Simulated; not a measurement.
I+, 52 electrons, occupied as [Kr] 4d10 5s2 5p4.

Calculated with a radial shooting solver on a logarithmic mesh with Libxc functionals: scalar-relativistic Kohn-Sham, r2SCAN, spin-polarised, spherical densities, finite nucleus; open shells are filled with parallel spins first (spin-orbit coupling, left out, can overturn this in heavy ions); meta-GGA in the generalised Kohn-Sham scheme; Fermi nuclear charge, rms radius 4.75 fm.

Energy parts (eV):
part                       energy
total                 -193656.049
kinetic                203270.983
electron-nucleus      -468064.532
Hartree                 76071.994
exchange-correlation    -4934.495

Orbitals (lengths in bohr, moments of r in powers of bohr; <r^-3> diverges for s and p1/2):
orbital,occ.,eigenvalue (eV),<1/r>,<r^-3>,<r^2>,<r>
1s up,1,-33051.23,56.83,-,0.001005,0.02723
1s down,1,-33051.12,56.83,-,0.001005,0.02723
2s up,1,-5131.603,13.04,-,0.01619,0.1171
2s down,1,-5131.590,13.04,-,0.01619,0.1171
2p up,3,-4603.709,12.46,5773,0.01283,0.1025
2p down,3,-4603.640,12.46,5773,0.01283,0.1025
3s up,1,-1050.089,4.683,-,0.1123,0.3134
3s down,1,-1050.034,4.683,-,0.1123,0.3134
3p up,3,-877.8949,4.445,1108,0.1127,0.3117
3p down,3,-877.8187,4.445,1108,0.1127,0.3117
3d up,5,-620.4096,4.199,151.9,0.09856,0.2886
3d down,5,-620.3295,4.199,151.9,0.09855,0.2886
4s up,1,-194.6385,1.880,-,0.6196,0.7408
4s down,1,-194.4561,1.878,-,0.6200,0.7412
4p up,3,-140.3906,1.722,213.2,0.7154,0.7925
4p down,3,-140.2300,1.722,212.9,0.7149,0.7925
4d up,5,-61.0422,1.439,22.21,0.9966,0.9221
4d down,5,-60.7929,1.443,22.30,0.9859,0.9182
5s up,1,-27.6763,0.6696,-,4.233,1.938
5s down,1,-25.7031,0.6739,-,4.232,1.935
5p up,3,-16.4216,0.5560,22.32,6.015,2.303
5p down,1,-14.4763,0.5515,22.08,6.202,2.332

The highest occupied level is 5p down at -14.476 eV. The spin density at the nucleus is -0.923 e/bohr^3 (1s -0.477, 2s 0.203, 3s 0.302, 4s 0.993, 5s -1.944). For comparison, the ionisation energy in NIST's Atomic Spectra Database is 19.131 eV (measured). In exact Kohn-Sham theory the highest level is minus the ionisation energy, but local and semilocal functionals leave it too shallow, through self-interaction and a potential that decays too fast; potentials with the right tail come closer. The electron density at the nucleus is 2.569e+05 e/bohr^3 (large components only). Spin moment in Bohr magnetons: 2. Summed over all electrons, <r^2> = 50.15 bohr^2, which gives a Langevin (diamagnetic) susceptibility term of -39.7 x 10^-6 cm^3/mol.

The run behind this took 0.17 s (wall time) on one thread (processor not recorded).
